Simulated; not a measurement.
The same molecule with X = O, S, Se. PBE0-D4/def2-TZVP geometries, multiplicity 1. Each molecule was computed in one conformer, which needn't be the lowest.

Scalar relativity is left out up to krypton.

| X | molecule | mean X–C bond length / Å | mean X–H bond length / Å | LUMO energy (PBE/def2-TZVPP) / eV | zero-point energy (PBE0-D4/def2-TZVP) / kJ/mol | HOMO energy (ωB97M-V/def2-TZVPP) / eV |
| --- | --- | --- | --- | --- | --- | --- |
| O | `O[CH2][Zn][F]` | 1.419 | 0.959 | -1.52 | 113.6 | -9.55 |
| S | `[F][Zn][CH2]S` | 1.816 | 1.342 | -1.87 | 100.0 | -8.98 |

**Question.** Give the row for X = Se, `[F][Zn][CH2][SeH]`. (An estimate is asked.)

**Answer.** Computed: 
```csv
X,molecule,mean X–C bond length / Å,mean X–H bond length / Å,LUMO energy (PBE/def2-TZVPP) / eV,zero-point energy (PBE0-D4/def2-TZVP) / kJ/mol,HOMO energy (ωB97M-V/def2-TZVPP) / eV
Se,`[F][Zn][CH2][SeH]`,1.951,1.472,-1.85,96.1,-8.97
```

From O to Se the mean X–C bond length rises at each step, by 0.532 Å in all; the mean X–H bond length rises at each step, by 0.513 Å in all; the LUMO energy (PBE/def2-TZVPP) isn't monotonic: highest at O, lowest at S; the zero-point energy (PBE0-D4/def2-TZVP) falls at each step, by 17.5 kJ/mol in all; the HOMO energy (ωB97M-V/def2-TZVPP) rises at each step, by 0.58 eV in all. Bonds lengthen as the atom grows down the group.

Spin–orbit coupling is left out; it splits and shifts lone-pair levels of the heavy atoms by tenths of an eV.

Positive LUMOs are unbound, so they and the gaps depend on the basis.

Wall-clock times of runs on species here (7 atoms): PBE0-D4/def2-TZVPP single point (3 runs), 1.5 to 3.1 s each; B97M-V/def2-TZVPP single point (3 runs), 4.8 to 8 s each; wB97M-V/def2-TZVPP single point (3 runs), 6.5 to 11 s each; PBE0-D4/def2-TZVP relaxation (3 runs), 11 to 33 s each; PBE0-D4/def2-TZVP vibrational analysis (3 runs), 55 s to 2.5 min each. They ran on 4 threads of Arm Neoverse V2 (where recorded). Some hosts were shared, so the times are rough. The program was a development build.
